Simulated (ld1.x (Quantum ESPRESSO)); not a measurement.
# thorium (Th): TM pseudisation with PBE, scalar-relativistic reference atom.

* Element: Th
* Generator: ld1.x (Quantum ESPRESSO) 7.5
* Type: norm-conserving Troullier–Martins (Kleinman–Bylander form)
* Functional: PBE
* Relativity: scalar-relativistic
* Frozen core: [Rn]
* Valence charge: 4
* Reference configuration: 5f0 6d2 7s1 7p0 (charge +1)
* Partial waves: 7s (bound): rc 3.40 bohr; 7p (bound, empty): rc 3.35 bohr; 6d (bound): rc 2.50 bohr; 5f (bound, empty): rc 1.35 bohr
* Local potential: all-electron potential smoothed inside 2.65 bohr (lloc = -2)
* Core correction: Bessel-smoothed model core inside 0.85 bohr

(1) Estimate the cutoffs (Ry, on a coarse ladder) from which the occupation-weighted sum of valence levels, in a spherical-Bessel basis at the reference potential, stays within 10 and 1 mRy of its value at 400 Ry.

(2) What does a ghost test show?

(3) Which valence shell sets the plane-wave cutoff?

Results:

(1) 8 Ry and 18 Ry. The cutoffs count occupied waves only; the empty 5f level needs 100 Ry at the loose tolerance.

(2) Ghost states, extra bound levels that the all-electron valence spectrum of the same l lacks: s at -16.2 eV, p at -4.1 eV. A true bound ghost makes a file unfit for plane-wave use.

(3) 6d: its level needs 15 Ry to come within 1 mRy, against 8 Ry for 7s.

Its largest configuration-test error is -199 meV (5f0 6d1 7s0 7p0). 2 of 7 tests not solved or not reliable. Not counted: 5f1 6d1 7s1 7p0 (solver errors, printed error -12.4 eV); 5f1 6d1 7s2 7p0 (solver errors, printed error -55.6 eV).

Run time: the calculation behind this took 7 s of wall time on one thread (processor not recorded).
